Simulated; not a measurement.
Program: an electronic-structure code. Geometries: PBE0-D4/def2-TZVP. ΔE: electronic, gas phase. CBS: MP2 limit from def2 TZ/QZ plus the TZ coupled-cluster correction, frozen cores. This one scheme is used for every species. DFT in def2-TZVPP. def2 core potentials past Kr. For Br, Sn outer-core shells are correlated without core-valence functions, which leaves a few kJ/mol of doubt a bond. Scalar relativity is left out up to krypton.

`[Br][Sn][Br]` + `Fc1ccsc1` → `[F][Sn][Br]` + `Brc1ccsc1`  (formal exchange of groups at the Sn–Br bond)

```
       species  PBE-D4 energy (Eh)
`[Br][Sn][Br]`         -5361.96946
    `Fc1ccsc1`          -651.91091
 `[F][Sn][Br]`         -2887.97857
   `Brc1ccsc1`         -3125.89553
```

Task: Work out ΔE.

Result: ΔE = (-2887.97857) + (-3125.89553) − (-5361.96946) − (-651.91091) = 0.00627 Eh = +16.5 kJ/mol. CCSD(T)/CBS gives +8.7 kJ/mol.

Largest T1 diagnostic among the species: 0.014.

From r2SCAN to r2SCAN0 (25 % exact exchange), in def2-TZVPP and without D4, ΔE moves by +6.7 kJ/mol. The D4 term adds −3.1 kJ/mol with B3LYP and −1.8 kJ/mol with PBE0; it sums over pairs of atoms, weighted by their polarisabilities, and B3LYP, whose exchange is more repulsive, gets the larger term. Leaving LDA and LC-ωPBE aside and taking each functional with its dispersion term where it has one, the values, not all of them listed here, spread over 17.4 kJ/mol, from BLYP-D4 to BHLYP-D4. LDA lies +7.7 kJ/mol from PBE without D4.

B3LYP here is the variant with VWN-RPA as its local correlation; programs differ in this.

Wall-clock times of runs on species here (3 to 9 atoms): BLYP-D4/def2-TZVPP single point (4 runs), 1.4 to 2.9 s each on 2 to 4 threads; PBE0-D4/def2-TZVP vibrational analysis (4 runs), 14 s to 3.9 min each on 2 to 4 threads, plus one NVIDIA H100 GPU for one of the runs. They ran on AMD EPYC 7R13 or Arm Neoverse V1 (where recorded). Some hosts and some GPUs were shared with other jobs. The program was a development build.
